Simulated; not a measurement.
Species: CH$_{6}$Si$_{3}$ (charge 0, multiplicity 1), formula CH$_{6}$Si$_{3}$.

How many basis functions does the program with frozen-core CCSD(T)/cc-pVTZ // PBE0-D3(BJ)/def2-TZVP use, how many core orbitals are frozen, and how many electrons are correlated?

216 basis functions and 16 frozen orbitals, which leaves 22 correlated electrons. Core time is of the order of minutes.
